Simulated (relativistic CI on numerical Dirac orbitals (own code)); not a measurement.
Electric-dipole transitions in Es³⁷⁺

Method of calculation: Dirac-Coulomb-Breit CI, KLI orbitals optimised for each configuration, model QED, unscaled Slater integrals (own radial code, finite nucleus).

Configurations in the expansion (outside the closed core [Kr]): 4d10 4f14 5s2, 4d10 4f14 5s 5p, 4d10 4f14 5s 5d, 4d10 4f14 5s 5f, 4d10 4f14 5p 5d, 4d10 4f13 5s2 5p, 4d10 4f14 5s 5g, 4d10 4f13 5s2 5d, 4d10 4f14 5s 6s, 4d10 4f14 5p 5g, 4d10 4f14 5d 5f, 4d10 4f14 5s 6p, 4d10 4f13 5s2 5f, 4d10 4f14 5s 6d, 4d9 4f14 5s2 5p, 4d10 4f13 5s2 6s, 4d10 4f14 5s 6f, 4d10 4f14 5p2, 4d10 4f13 5p3, 4d10 4f13 5p2 5d, 4d10 4f14 5d2, 4d10 4f13 5p 5d2, 4d10 4f13 5d3, 4d10 4f14 5f2, 4d10 4f13 5p 5f2, 4d10 4f13 5d 5f2, 4d10 4f14 5p 5f, 4d10 4f13 5p2 5f, 4d10 4f13 5p 5d 5f, 4d10 4f14 5g2, 4d10 4f13 5p 5g2, 4d10 4f13 5d 5g2, 4d10 4f14 5d 5g, 4d10 4f13 5p 5d 5g, 4d10 4f13 5d2 5g. Double excitations out of closed p, d and f shells are left out; levels of such configurations are missing from the list, as are those of other unlisted configurations, and high levels can miss mixing partners. These lack a partner that the ground configuration has and come out too high: 4d9 4f14 5s2 5p, 4d10 4f13 5s2 6s, 4d10 4f13 5s2 5f.

```csv
λ vac (nm),Lower,Upper,A (s⁻¹),log gf,S velocity/length
2.9646,4d10 4f13 5s2 5p 3D_3 [9],4d9 4f14 5s2 5p 3P°_2 [115],4.28e+12,0.45,0.83
4.8544,4d10 4f13 5s2 5p 3G_4 [10],4d10 4f13 5s2 5d 3G°_4 [46],9.99e+11,0.50,0.99
4.8653,4d10 4f13 5s2 5p 3D_3 [9],4d10 4f13 5s2 5d 3F°_3 [45],1.27e+12,0.50,0.98
4.8990,4d10 4f13 5s2 5p 3G_3 [11],4d10 4f13 5s2 5d 3H°_4 [48],1.70e+12,0.74,0.98
4.9045,4d10 4f13 5s2 5p 3G_4 [10],4d10 4f13 5s2 5d 3H°_5 [43],1.71e+12,0.83,0.98
4.9084,4d10 4f14 5p2 1D_2 [8],4d10 4f14 5p 5d 3F°_3 [38],1.11e+12,0.45,1.17
4.9294,4d10 4f13 5p3 3G_5 [64],4d10 4f13 5p2 5d 3H°_6 [229],2.32e+12,1.04,1.01
4.9416,4d10 4f13 5s2 5p 3D_3 [9],4d10 4f13 5s2 5d 3P°_2 [41],1.54e+12,0.45,0.93
4.9590,4d10 4f14 5p2 3P_0 [4],4d10 4f14 5p 5d 3D°_1 [20],2.15e+12,0.38,1.16
4.9660,4d10 4f14 5s 5p 3P°_1 [3],4d10 4f14 5s 5d 3D_2 [14],1.64e+12,0.48,1.00
5.9237,4d10 4f14 5s 5p 3P°_2 [5],4d10 4f14 5p2 3P_2 [17],8.28e+11,0.34,1.03
6.0170,4d10 4f14 5s2 1S_0 [1],4d10 4f14 5s 5p 1P°_1 [6],1.26e+12,0.31,0.98
6.0246,4d10 4f14 5s 5d 3D_2 [14],4d10 4f14 5p 5d 3F°_3 [38],1.26e+12,0.68,1.15
6.1115,4d10 4f14 5s 5p 3P°_1 [3],4d10 4f14 5p2 1D_2 [8],5.59e+11,0.19,1.04
6.2483,4d10 4f14 5s 5d 3D_3 [15],4d10 4f14 5p 5d 3F°_4 [39],1.08e+12,0.76,1.17
6.2845,4d10 4f14 5s 5p 1P°_1 [6],4d10 4f14 5p2 3P_2 [17],1.05e+12,0.49,1.02
6.8434,4d10 4f14 5p 5d 3F°_2 [18],4d10 4f14 5p 5f 3G_3 [59],8.44e+11,0.62,0.87
6.9044,4d10 4f13 5s2 5d 3H°_5 [43],4d10 4f13 5s2 5f 3I_6 [132],9.18e+11,0.93,0.99
7.0498,4d10 4f14 5p 5d 3F°_3 [38],4d10 4f14 5p 5f 3G_4 [96],1.18e+12,0.90,0.91
7.4505,4d10 4f14 5p 5d 3F°_4 [39],4d10 4f14 5p 5f 3G_5 [98],9.53e+11,0.94,0.88
7.5830,4d10 4f14 5p 5d 3D°_3 [42],4d10 4f14 5p 5f 1G_4 [113],1.47e+12,1.06,0.93
7.5850,4d10 4f14 5s 5d 3D_3 [15],4d10 4f14 5s 5f 3F°_4 [33],5.69e+11,0.65,0.96
7.5862,4d10 4f13 5s2 5d 3H°_6 [52],4d10 4f13 5s2 5f 3I_7 [147],7.61e+11,0.99,0.99
7.8874,4d10 4f14 5p2 3P_2 [17],4d10 4f14 5p 5d 3D°_3 [42],1.05e+12,0.84,1.20
8.0100,4d10 4f13 5s2 5p 3G_5 [21],4d10 4f13 5s2 5d 3H°_6 [52],5.64e+11,0.85,0.94
8.0107,4d10 4f13 5s2 5p 3G_4 [28],4d10 4f13 5s2 5d 3H°_5 [67],5.62e+11,0.77,0.94
8.0375,4d10 4f14 5s 5p 3P°_2 [5],4d10 4f14 5s 5d 3D_3 [15],5.44e+11,0.57,1.00
8.1495,4d10 4f14 5p2 3P_1 [7],4d10 4f14 5p 5d 3P°_2 [25],4.54e+11,0.35,1.20
8.2061,4d10 4f14 5p2 1D_2 [8],4d10 4f14 5p 5d 3F°_3 [26],3.78e+11,0.43,1.21
8.4048,4d10 4f14 5s 5p 1P°_1 [6],4d10 4f14 5s 5d 1D_2 [16],3.94e+11,0.32,1.00
```

Terms are leading LS components. Brackets give the number of a level in order of energy, since labels repeat. The list gives strong lines, with weight on those to low levels, among the lowest 400 of 10583 levels, so that lines to higher ones, which can be the strongest, are missing. Levels whose partners in the same complex of configurations lie outside the list can be far off, and so can their lines. Rates are taken at the computed energies, electric ones in the length gauge. A velocity-to-length ratio far from 1 marks an uncertain rate.

At this charge energies of transitions that change n are usually good to better than 1 %, and those within a shell (Δn = 0) to a few per cent.

LS names give the leading component of a level, which can be under half, so a name can repeat, a term be missing and a line seem to break the LS rules.

Run time: the run behind this took 15 s on one thread of Intel Xeon 6975P-C (Granite Rapids). The host was shared with other jobs, which can slow a run.
